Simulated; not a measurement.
```yaml
crystal:
  periodic: [false, false, false]
  atoms:
    - {symbol: Au, position_ang: [-0.056728, 0.092934, 0.002001]}
    - {symbol: C, position_ang: [2.102965, 0.118377, 0.079440]}
    - {symbol: H, position_ang: [2.506700, -0.011270, -0.946198]}
    - {symbol: H, position_ang: [2.533456, -0.671469, 0.728270]}
    - {symbol: H, position_ang: [2.434304, 1.100850, 0.466862]}
    - {symbol: C, position_ang: [-0.024659, 2.162039, -0.125237]}
    - {symbol: H, position_ang: [-1.013467, 2.550833, -0.427579]}
    - {symbol: H, position_ang: [0.756162, 2.458062, -0.850815]}
    - {symbol: H, position_ang: [0.244130, 2.540571, 0.880642]}
    - {symbol: C, position_ang: [-2.193949, 0.183788, -0.093959]}
    - {symbol: H, position_ang: [-2.488058, 0.588323, -1.083629]}
    - {symbol: H, position_ang: [-2.557841, 0.875976, 0.691307]}
    - {symbol: H, position_ang: [-2.680990, -0.800869, 0.045743]}
    - {symbol: P, position_ang: [0.049590, -2.227419, 0.133172]}
    - {symbol: F, position_ang: [-1.262072, -3.146476, 0.196817]}
    - {symbol: F, position_ang: [0.844038, -2.854150, 1.373898]}
    - {symbol: F, position_ang: [0.806428, -2.960089, -1.070745]}
basis:
  gaussian: {orbitals: def2-mTZVP, fitting: {mean_field: cc-pVTZ-jkfit}}
magnetization: {spin_polarized: true, initial_magnetization: 0}
hamiltonian: {xc: {name: wB97M-V}}
```

```sh
$ dft run in.yaml --threads 4 --pin off --events-out ev --progress --plain --max-ram 4787MiB
```

Task: Predict how the program answers.

Result: The program refused the input.
```
Functional definition: wB97M-V
Error: [file] the basis set cc-pVTZ-JKFIT has no functions for Au
```

Time and hardware: the run behind this (17 atoms in its input) lasted 0.15 s of wall time on 4 threads of Arm Neoverse N1. The host was shared with other jobs. The program was a development build.
